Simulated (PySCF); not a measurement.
The vertical singlet excitations below were computed for one of the candidates. Method used: TDDFT PBE0/def2-SVPD, vertical, gas phase, core orbitals frozen in the response in PySCF. Geometries: GFN2-xTB, one conformer each.

```
state  E (eV)       f
   S1    4.37  0.0004
   S2    4.79   0.247
   S3    5.32   0.285
   S4    5.36  0.0043
   S5    5.62   0.081
   S6    6.28   0.110
   S7    6.31  0.0014
   S8    6.59   0.013
```

Orbital energies (eV): HOMO-3 -9.29, HOMO-2 -7.70, HOMO-1 -7.32, HOMO -7.00, LUMO -1.59, LUMO+1 -0.66, LUMO+2 0.56.

Problem. Which structure fits? All have the formula C6H7N3.
A. `n1nc(c(C#C)n1C)C`
B. `C#CC1=NN(CC)N=C1`
C. `C=Cc1nncn1C=C`
D. `C#Cc1nn(C)nc1C`

Solution. C. Its S1, at 4.37 eV, is the lowest among the candidates; the nearest of the others has S1 at 5.00 eV. S1 is HOMO-1→LUMO (98%). Löwdin shares by element: HOMO carbon 50% or more, nitrogen 15% or more (atoms not listed hold the other 36%); LUMO carbon 51% or more (atoms not listed hold the other 49%). At the same level the other candidates give, for their lowest levels:
- `C#Cc1nn(C)nc1C`: 5.53 eV (f 0.296); 5.82 eV (f 0.000); 6.07 eV (f 0.000); 6.13 eV (f 0.001); 6.22 eV (f 0.032); T1 3.99 eV; HOMO -6.93, LUMO -0.65 eV
- `C#Cc1c(C)nnn1C`: 5.00 eV (f 0.001); 5.31 eV (f 0.218); 5.68 eV (f 0.000); 6.15 eV (f 0.039); 6.23 eV (f 0.002); T1 3.61 eV; HOMO -6.99, LUMO -1.03 eV
- `C#Cc1cnn(CC)n1`: 5.65 eV (f 0.328); 5.84 eV (f 0.001); 6.18 eV (f 0.001); 6.20 eV (f 0.000); 6.24 eV (f 0.030); T1 4.08 eV; HOMO -7.13, LUMO -0.69 eV

Shape of the structure used: `[CH2:1]=[CH:2][c:3]1[n:4][n:5][cH:6][n:7]1[CH:8]=[CH2:9]`: C1–C2–C3–N4 0°, C6–N7–C8–C9 0°.
Triplets come from the Tamm–Dancoff approximation.

Run times: 4 timed runs behind this (TDDFT PBE0/def2-SVPD; inputs of 16 atoms) took 48 s to 2.5 min of wall time each, on one thread of Arm Neoverse V1 (where recorded). Some hosts were shared with other jobs.
